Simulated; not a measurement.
Reaction (formal exchange of groups at the Si–C bond): `O[SiH2]/C=C/F` + `S=CS` → `O[SiH2]C=S` + `F/C=C\S`

Isolated molecules relaxed with PBE0-D4/def2-TZVP; ΔE leaves out vibrations. CCSD(T)/CBS adds triple-zeta CCSD(T) − MP2 to the extrapolated MP2 energy (def2 sets, frozen cores). Double bonds are as drawn, so ΔE can hold a change between cis and trans. DFT in def2-TZVPP. Each species was taken in one conformer, which may not be the lowest.

```tsv
level	ΔE (kcal/mol)
BLYP	11.7
PBE0	11.1
r2SCANh	11.9
BHLYP	10.6
CAM-B3LYP	10.3
HF/def2-SVP	10.5
MP2/def2-QZVPP	10.8
SCS-MP2/def2-QZVPP	10.1
```

(1) What does CCSD(T)/CBS give? (Estimate.)

Largest T1 diagnostic among the species: 0.018.

Answers

(1) The calculation gave: +9.3 kcal/mol. The listed levels differ from it by 2.4, 1.8, 2.6, 1.3, 1.0, 1.2, 1.5, 0.8 kcal/mol.

From BLYP to BHLYP (50 % exact exchange), in def2-TZVPP and without D4, ΔE moves by −1.1 kcal/mol. Leaving LDA and LC-ωPBE aside and taking each functional with its dispersion term where it has one, the values, not all of them listed here, spread over 2.3 kcal/mol, from ωB97X-V to r2SCAN-D4. LDA lies −0.9 kcal/mol from PBE without D4.

CCSD(T)/CBS has its own doubt, a few kJ/mol and more with outer-core shells, so smaller differences from it don't rank the levels.

Wall times of runs on species here (5 to 10 atoms): LC-wPBE/def2-TZVPP single point (4 runs), 1.5 to 3.4 s each; PBE0-D4/def2-TZVP vibrational analysis (4 runs), 35 s to 2.2 min each. They ran on 2 to 4 threads of Arm Neoverse V1 or Arm Neoverse V2. The hosts were shared, so the times are rough. The program was a development build.
